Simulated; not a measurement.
`OC1N[B]1[GeH3]` + `C=C(N)O` → `C=C(N)[O][GeH3]` + `OC1BN1`  (cleavage of the Ge–B bond)

Isolated molecules relaxed with PBE0-D4/def2-TZVP; ΔE leaves out vibrations. CCSD(T)/CBS adds triple-zeta CCSD(T) − MP2 to the extrapolated MP2 energy (def2 sets, frozen cores). Functionals use def2-TZVPP. B3LYP here is the variant with VWN-RPA as its local correlation; programs differ in this. For Ge outer-core shells are correlated without core-valence functions, which leaves a few kJ/mol of doubt a bond. Scalar relativity is left out up to krypton. One conformer a species, not always the lowest.

`OC1N[B]1[GeH3]`:

Cartesian coordinates in Å:
```
O 2.086 -1.187 -0.606
C 1.537 0.000 -0.121
N 0.730 0.796 -1.016
B 0.004 0.286 0.004
Ge -1.860 0.078 0.800
H 1.391 -1.841 -0.709
H 2.304 0.532 0.436
H 0.872 1.314 -1.867
H -2.933 0.827 -0.009
H -2.247 -1.411 0.843
H -1.884 0.606 2.244
```

`C=C(N)O`:

Cartesian coordinates in Å:
```
C 0.925 0.747 0.158
C -0.157 0.011 -0.120
N -0.821 -0.821 0.752
O -0.798 0.019 -1.314
H 1.408 0.683 1.121
H 1.319 1.450 -0.564
H -1.266 -1.609 0.307
H -0.299 -1.071 1.574
H -0.312 0.591 -1.913
```

`C=C(N)[O][GeH3]`:

Z-matrix (Å, degrees):
```
Ge
O 1 1.806
H 1 1.533 2 102.1
H 1 1.534 2 108.8 3 -119.2
H 1 1.537 2 110.0 3 117.6
C 2 1.348 1 118.6 3 164.0
N 6 1.396 2 112.8 1 44.3
C 6 1.334 2 121.9 1 -133.4
H 7 1.012 6 113.0 2 53.0
H 7 1.009 6 113.4 2 -179.6
H 8 1.080 6 120.0 2 5.9
H 8 1.081 6 120.9 2 -173.5
```

`OC1BN1`:

```xyz
8

O    -0.588    1.450    0.129
C     0.323    0.393    0.098
B     0.196   -0.685   -1.011
N    -0.197   -0.952    0.251
H    -0.636    1.797    1.024
H     1.248    0.611    0.634
H     0.266   -1.116   -2.111
H    -0.612   -1.499    0.986
```

| level | ΔE (kJ/mol) | difference from CCSD(T)/CBS |
| --- | --- | --- |
| PBE-D4 | -1.0 | 10.3 |
| r2SCAN-D4 | -8.1 | 3.2 |
| PBE0-D4 | -2.5 | 8.8 |
| B3LYP-D4 | -16.7 | -5.4 |
| ωB97X-V | -15.5 | -4.2 |
| ωB97M-V | -15.1 | -3.8 |
| B2PLYP | -16.2 | -4.9 |
| PBE | 1.6 | 12.9 |
| B3LYP | -12.5 | -1.2 |
| HF/def2-TZVPP | -28.8 | -17.5 |
| MP2/def2-TZVPP | -16.8 | -5.5 |
| CCSD/def2-TZVPP | -15.3 | -4.0 |
| HF/def2-QZVPP | -30.3 | -19.0 |
| SCS-MP2/def2-QZVPP | -20.7 | -9.4 |
| HF/CBS(def2) | -30.5 | -19.2 |
| MP2/CBS(def2) | -13.5 | -2.2 |
| CCSD(T)/CBS | -11.3 | 0 |

Largest T1 diagnostic among the species: 0.013.

In def2-TZVPP, CCSD(T) changes the Hartree–Fock value by +14.4 kJ/mol (the triples alone add +0.8 kJ/mol) and MP2 changes it by +12.1 kJ/mol. The D4 term adds −4.2 kJ/mol with B3LYP and −2.1 kJ/mol with PBE0; it sums over pairs of atoms, weighted by their polarisabilities, and B3LYP, whose exchange is more repulsive, gets the larger term.

CCSD(T)/CBS has its own doubt, a few kJ/mol and more with outer-core shells, so smaller differences from it don't rank the levels.

Wall-clock times of runs on species here (8 to 12 atoms): PBE-D4/def2-TZVPP single point (4 runs), 1.8 to 4 s each; B3LYP-D4/def2-TZVPP single point (4 runs), 2.3 to 7 s each; wB97X-V/def2-TZVPP single point (4 runs), 5.5 to 12 s each; wB97M-V/def2-TZVPP single point (4 runs), 7 to 16 s each; PBE0-D4/def2-TZVP relaxation (4 runs), 15 to 48 s each; CCSD(T)/def2-TZVPP single point (4 runs), 33 s to 7.1 min each. They ran on 2 to 4 threads of various Arm Neoverse processors. The hosts were shared with other jobs. The program was a development build.
